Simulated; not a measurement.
Results of a calculation; reference values are marked as such.
Neutral molybdenum, configuration [Kr] 4d5 5s1.

Level of theory: Dirac Kohn-Sham, LDA (Slater exchange, Perdew-Wang correlation), spin-unpolarised, spherical densities, point nucleus; open shells fill j = l - 1/2 first (a radial shooting solver on a logarithmic mesh with Libxc functionals).

Energy parts (hartree):
total: -4045.01604
kinetic: 4193.19816
electron-nucleus: -9777.76595
Hartree: 1658.98151
exchange-correlation: -119.42976

Orbitals (lengths in bohr, moments of r in powers of bohr; r(90%) holds 90 % of the orbital's charge):
| orbital | occ. | eigenvalue (hartree) | r(90%) | small-component weight |
|---|---|---|---|---|
| 1s1/2 | 2 | -727.1029 | 0.0631 | 2.34e-02 |
| 2s1/2 | 2 | -102.6919 | 0.238 | 4.80e-03 |
| 2p1/2 | 2 | -94.53713 | 0.214 | 4.81e-03 |
| 2p3/2 | 4 | -90.62771 | 0.220 | 4.65e-03 |
| 3s1/2 | 2 | -17.45503 | 0.635 | 1.28e-03 |
| 3p1/2 | 2 | -14.34995 | 0.642 | 1.23e-03 |
| 3p3/2 | 4 | -13.70563 | 0.657 | 1.18e-03 |
| 3d3/2 | 4 | -8.19442 | 0.662 | 1.07e-03 |
| 3d5/2 | 6 | -8.07231 | 0.667 | 1.06e-03 |
| 4s1/2 | 2 | -2.36213 | 1.62 | 2.92e-04 |
| 4p1/2 | 2 | -1.47714 | 1.81 | 2.44e-04 |
| 4p3/2 | 4 | -1.38434 | 1.86 | 2.33e-04 |
| 4d3/2 | 4 | -0.14669 | 3.32 | 1.06e-04 |
| 4d5/2 | 1 | -0.13919 | 3.39 | 1.03e-04 |
| 5s1/2 | 1 | -0.15810 | 5.35 | 3.00e-05 |
| 5p1/2 | 0 | -0.04501 | 7.86 | 1.41e-05 |
| 5p3/2 | 0 | -0.04117 | 8.12 | 1.32e-05 |
| 6s1/2 | 0 | -0.00094 | 34.9 | 1.47e-06 |

The highest occupied level is 4d5/2 at -3.788 eV. For comparison, the ionisation energy in NIST's Atomic Spectra Database is 7.092 eV (measured). In exact Kohn-Sham theory the highest level is minus the ionisation energy, but local and semilocal functionals leave it too shallow, through self-interaction and a potential that decays too fast; potentials with the right tail come closer. The density falls to 0.001 e/bohr^3 at r = 4.70 bohr.

Beside tabulated values, note that spin-unpolarised runs miss the spin-polarisation part of the exchange energy of open shells.

The run behind this took 0.14 s (wall time) on one thread (processor not recorded).
